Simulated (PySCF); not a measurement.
AlF3, triplet, geometry from GFN2-xTB (such geometries of metal compounds can be far from the true shape) (a higher spin typed on purpose: for a closed-shell molecule this is an excited state), with bond 4-1 at 2.4 times its length.

PySCF was given this input:
```python
from pyscf import gto, scf, mcscf
import numpy

mol = gto.Mole()
mol.atom = '''
    Al   -0.37213687    0.17149746   -0.14134052
    F    -1.14510838   -1.35480543    0.31454349
    F     0.55351577    1.62743800   -0.53923502
    F     3.23088838   -1.48893916    1.22711687
'''
mol.basis = 'cc-pvdz'
mol.spin = 2
mol.verbose = 4
mol.build()

mf = scf.ROHF(mol)
mf.kernel()
mc = mcscf.CASSCF(mf, 3, 2)
mc.fix_spin_(ss=2.0)
mc.kernel()
occ = numpy.linalg.eigvalsh(mc.fcisolver.make_rdm1(mc.ci, mc.ncas, mc.nelecas))[::-1]
ss = mc.fcisolver.spin_square(mc.ci, mc.ncas, mc.nelecas)[0]
print('natural occupations', occ.round(4), ' <S^2>', round(ss, 4))
```

Problem. What is the computed nuclear repulsion energy (CASSCF(2,3)/cc-pVDZ in PySCF)?

Solution. 115.9785 Eh

Problem. What total energy does CASSCF(2,3)/cc-pVDZ give?

Solution. -540.2406 Eh

Problem. Predict the SCF-reference Mulliken (on the basis functions themselves) charges in atom order from CASSCF(2,3)/cc-pVDZ.

Solution. Al1 1.03, F2 -0.52, F3 -0.52, F4 0.00

Problem. Give the SCF-reference dipole moment at the level CASSCF(2,3)/cc-pVDZ.

Solution. 0.42 D

These values belong to the state on which the SCF converged, which isn't shown to be the lowest.
